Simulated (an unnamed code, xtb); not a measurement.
One start relaxed at several levels (xtb for GFN2-xTB, else the unnamed code in def2-TZVP; the unnamed code runs restricted): Mg2F4, start arrangement: direct bond, ends eclipsed.

```xyz
6

Mg    -0.4357    -0.9236    -0.9722
Mg     0.4357     0.9236     0.9722
F     -0.8322    -0.3107    -2.8127
F     -0.6512    -2.8336    -0.4969
F      0.6512     2.8336     0.4969
F      0.8322     0.3107     2.8127
```
Charge 0, spin multiplicity 1.

The start has about D2h symmetry, which a relaxation tends to keep; saddle points are then followed down their imaginary modes, and whether a run stops on one can hang on numerical noise. Bonds are judged by distance (1.2 times the sum of covalent radii, 1.32 for bridging hydrogen, 1.5 where pieces are held stiffly; atoms across a flat four-ring of two O, N, S or halogen bridges, and doubly bridged s-block atoms, are not joined).

```
level                                                                                                                                                             first stationary point  lowering from it (kcal/mol)                                                                                   final structure  point group  F–Mg bonds (Å)  lowest mode (cm⁻¹)  rough cost (core-s, shared machine)
-------------------  -------------------------------------------------------------------------------------------------------------------------------------------------------------------  ---------------------------  ------------------------------------------------------------------------------------------------  -----------  --------------  ------------------  -----------------------------------
GFN2-xTB                                                                                                                                     saddle of order 5, 111i, 84i, 79i, 47i cm⁻¹                         35.3  three-dimensional, 6 bonds (2 F with 1 neighbour, 2 F with 2 neighbours, 2 Mg with 3 neighbours)          C2h  1.715 to 1.867                  36                                    -
B3LYP (VWN5)-D3(BJ)  no bound minimum reached, the pieces drift apart (imaginary modes left, in cm⁻¹: 12i; the symmetry of the start may hold them in an orientation that does not bind)                          0.0                        separated F2Mg + F2Mg (closest contact F···F 9.3 Å), [F][Mg][F].[F][Mg][F]          D2h           1.751                   -                                  100
```

B3LYP (VWN5)-D3(BJ): Another start of this set ends 59.8 kcal/mol lower at this level (planar, 6 bonds (2 F with 1 neighbour, 2 F with 2 neighbours, 2 Mg with 3 neighbours); D2h).
B3LYP (VWN5)-D3(BJ): Distances between the pieces and their soft modes are only loosely converged.
